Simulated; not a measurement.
Reaction (ligand exchange at a Ga–C bond): `[OH][GaH][CH2]S` + CH₃OH → `C[O][GaH][OH]` + CH₃SH

Calculated with an electronic-structure code (gas phase, PBE0-D4/def2-TZVP geometries, no zero-point term in ΔE). CCSD(T)/CBS adds triple-zeta CCSD(T) − MP2 to the extrapolated MP2 energy (def2 sets, frozen cores). This one scheme is used for every species. Functionals use def2-TZVPP. B3LYP here is the variant with VWN-RPA as its local correlation; programs differ in this. For Ga outer-core shells are correlated without core-valence functions, which leaves a few kJ/mol of doubt a bond. Scalar relativity is left out up to krypton. Each species was taken in one conformer, which may not be the lowest.

| level | ΔE (kJ/mol) |
| --- | --- |
| r2SCANh-D4 | -69.1 |
| B3LYP | -75.0 |
| CCSD(T)/def2-SVP | -79.8 |
| HF/def2-QZVPP | -87.9 |

(1) What does CCSD(T)/CBS give? (Estimate.)

(2) What do rigid-rotor, harmonic-oscillator terms from PBE0-D4/def2-TZVP frequencies (298.15 K, 1 bar) make of the CCSD(T)/CBS value? (Best estimate.)

Largest T1 diagnostic among the species: 0.015.

Results:

(1) The program gave: -65.8 kJ/mol. The listed levels differ from it by -3.3, -9.2, -14.0, -22.1 kJ/mol.

(2) The calculation gave: ΔZPE = +0.6 kJ/mol, ΔH = -65.5 kJ/mol, ΔS = 2 J/(mol·K), ΔG = -66.0 kJ/mol.

Leaving LDA and LC-ωPBE aside and taking each functional with its dispersion term where it has one, the values, not all of them listed here, spread over 14.5 kJ/mol, from CAM-B3LYP-D4 to PBE-D4. LDA lies +3.1 kJ/mol from PBE without D4. In def2-TZVPP, CCSD(T) changes the Hartree–Fock value by +15.7 kJ/mol (the triples alone add +1.8 kJ/mol) and MP2 changes it by +15.6 kJ/mol.

CCSD(T)/CBS has its own doubt, a few kJ/mol and more with outer-core shells, so smaller differences from it don't rank the levels.

Wall times of runs on species here (6 to 9 atoms): PBE-D4/def2-TZVPP single point (4 runs), 0.4 to 2.4 s each on 2 to 4 threads; PBE0-D4/def2-TZVP vibrational analysis (4 runs), 7.5 s to 2.4 min each on 2 to 4 threads, plus one NVIDIA H100 GPU for one of the runs. They ran on AMD EPYC 7R13 or Intel Xeon 6975P-C (where recorded). Some hosts and some GPUs were shared, so the times are rough. The program was a development build.
